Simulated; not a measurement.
Kinetic energies: the exact non-interacting value of the Kohn-Sham orbitals and orbital-free approximations, in hartree. Species: Se4+ [Ar] 3d10 4s2; Ra [Rn] 7s2. All-electron calculation, non-relativistic Kohn-Sham, exchange-only PBE, spin-polarised, spherical densities, point nucleus. Program: a radial shooting solver on a logarithmic mesh with Libxc functionals. Every spin shell is full or empty, so the densities are truly spherical. Functionals are evaluated on that one density, not self-consistently.

functional         Se4+       Ra
exact           2395.83  23092.7
Thomas-Fermi     2251.3    22063
von Weizsacker   1135.7   7916.2
TF + vW          3387.0    29979
TF + vW/9        2377.5    22942
TF + vW/5        2478.5    23646
LC94             2395.7    23102
APBEK            2397.6    23107
Perdew 92        2377.8    22944
Thakkar          2383.8    22910
Pearson          2368.4    22909
LKT              2931.4    26640
PG1              2819.5    25856
DePristo-Kress   2393.2    23050
Ernzerhof        2386.1    22988

Of two timed runs behind this, the shorter took 0.24 s of wall time and the longer 0.42 s, on one thread (processor not recorded).
